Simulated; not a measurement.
The input (input.yaml):

```yaml
crystal:
  periodic: [false, false, false]
  atoms:
    - { symbol: In, position_ang: [0.05748, 0.092105, 0.393916] }
    - { symbol: C, position_ang: [0.049893, 0.397774, 2.527536] }
    - { symbol: H, position_ang: [-0.893296, -0.004361, 2.940083] }
    - { symbol: H, position_ang: [0.9249, -0.121461, 2.959747] }
    - { symbol: H, position_ang: [0.120343, 1.483931, 2.723989] }
    - { symbol: Cl, position_ang: [2.024556, -0.022231, -0.923054] }
    - { symbol: Cl, position_ang: [-1.894789, -0.062575, -0.946979] }
    - { symbol: H, position_ang: [-0.714472, -2.544036, 0.475555] }
    - { symbol: H, position_ang: [-0.146813, -2.686444, 0.978807] }
basis:
  gaussian: { orbitals: def2-SVP }
hamiltonian:
  xc: pbe
  dispersion: d4
neb:
  order_check: false
  images: 7
  f_tol: 0.05
  max_iterations: 60
  final_atoms:
    - { symbol: In, position_ang: [-0.18961269, -0.81147031, -0.39639809] }
    - { symbol: C, position_ang: [0.06039632, -0.22324816, 2.60717164] }
    - { symbol: H, position_ang: [-0.88047459, 0.18503797, 2.18578225] }
    - { symbol: H, position_ang: [0.13802813, 0.11278678, 3.65923263] }
    - { symbol: H, position_ang: [0.93797634, 0.16658191, 2.05405287] }
    - { symbol: Cl, position_ang: [1.75987032, 0.44499697, -0.86398088] }
    - { symbol: Cl, position_ang: [-2.15268462, 0.49967164, -0.55816635] }
    - { symbol: H, position_ang: [-0.19487685, -2.51087508, -0.15172598] }
    - { symbol: H, position_ang: [0.04917965, -1.33077971, 2.59363191] }
  initial_path:
    images:
      - { positions_ang: [[0.05748, 0.092105, 0.393916], [0.049893, 0.397774, 2.527536], [-0.893296, -0.004361, 2.940083], [0.9249, -0.121461, 2.959747], [0.120343, 1.483931, 2.723989], [2.024556, -0.022231, -0.923054], [-1.894789, -0.062575, -0.946979], [-0.714472, -2.544036, 0.475555], [-0.146813, -2.686444, 0.978807]] }
      - { positions_ang: [[0.04247447, 0.05417052, 0.29115529], [0.03605274, 0.31396039, 2.52313222], [-0.92053619, -0.06296039, 2.92862795], [0.88592235, -0.24656618, 2.9485185], [0.14415172, 1.38841425, 2.7507092], [2.0463558, -0.04084116, -1.00086894], [-1.94959616, -0.0820316, -1.01950742], [-0.59793577, -2.40174911, 0.53882394], [-0.15908696, -2.38969472, 1.16900926]] }
      - { positions_ang: [[0.02746894, 0.01623603, 0.18839458], [0.02221249, 0.23014678, 2.51872844], [-0.94777639, -0.12155979, 2.9171729], [0.84694469, -0.37167136, 2.93729001], [0.16796045, 1.29289749, 2.7774294], [2.0681556, -0.05945132, -1.07868388], [-2.00440332, -0.10148819, -1.09203584], [-0.48139954, -2.25946221, 0.60209288], [-0.17136092, -2.09294543, 1.35921151]] }
      - { positions_ang: [[0.0124634, -0.02169845, 0.08563386], [0.00837223, 0.14633317, 2.51432466], [-0.97501658, -0.18015918, 2.90571785], [0.80796704, -0.49677654, 2.92606151], [0.19176917, 1.19738074, 2.8041496], [2.08995539, -0.07806148, -1.15649882], [-2.05921048, -0.12094479, -1.16456426], [-0.36486331, -2.11717532, 0.66536183], [-0.18363487, -1.79619615, 1.54941377]] }
      - { positions_ang: [[-0.00254213, -0.05963293, -0.01712685], [-0.00546802, 0.06251956, 2.50992088], [-1.00225678, -0.23875858, 2.8942628], [0.76898939, -0.62188171, 2.91483302], [0.2155779, 1.10186398, 2.8308698], [2.11175519, -0.09667164, -1.23431376], [-2.11401763, -0.14040138, -1.23709268], [-0.24832708, -1.97488843, 0.72863077], [-0.19590883, -1.49944687, 1.73961603]] }
      - { positions_ang: [[-0.04930977, -0.24759228, -0.11194466], [0.01099806, -0.00892237, 2.53423357], [-0.97181123, -0.13280944, 2.71714266], [0.61124907, -0.43821459, 3.10093292], [0.39617751, 0.86804346, 2.63666557], [2.02378397, 0.03874552, -1.14173054], [-2.12368438, 0.01961687, -1.0673611], [-0.23496452, -2.10888509, 0.50854158], [-0.13463671, -1.45728008, 1.95312]] }
      - { positions_ang: [[-0.09607741, -0.43555162, -0.20676247], [0.02746415, -0.0803643, 2.55854626], [-0.94136569, -0.0268603, 2.54002252], [0.45350876, -0.25454747, 3.28703282], [0.57677712, 0.63422295, 2.44246133], [1.93581275, 0.17416267, -1.04914732], [-2.13335113, 0.17963513, -0.89762952], [-0.22160196, -2.24288175, 0.28845239], [-0.07336459, -1.41511329, 2.16662397]] }
      - { positions_ang: [[-0.14284505, -0.62351096, -0.30158028], [0.04393024, -0.15180623, 2.58285895], [-0.91092014, 0.07908883, 2.36290239], [0.29576844, -0.07088035, 3.47313273], [0.75737673, 0.40040243, 2.2482571], [1.84784154, 0.30957982, -0.9565641], [-2.14301788, 0.33965338, -0.72789794], [-0.20823941, -2.37687842, 0.06836321], [-0.01209247, -1.3729465, 2.38012794]] }
      - { positions_ang: [[-0.18961269, -0.81147031, -0.39639809], [0.06039632, -0.22324816, 2.60717164], [-0.88047459, 0.18503797, 2.18578225], [0.13802813, 0.11278678, 3.65923263], [0.93797634, 0.16658191, 2.05405287], [1.75987032, 0.44499697, -0.86398088], [-2.15268462, 0.49967164, -0.55816635], [-0.19487685, -2.51087508, -0.15172598], [0.04917965, -1.33077971, 2.59363191]] }
```

Command:

```bash
$ dft run input.yaml --threads 2 --pin off --max-ram 3072MiB --backend cpu --events-out ev --progress --plain --runs-dir out
```

Hardware: 2 threads of Arm Neoverse V1, with other jobs on the host.

**Question.** Roughly how long does this run take, and how much memory?

**Answer.** 6.4 min, with a peak of 0.15 GiB, for 29 band iterations.
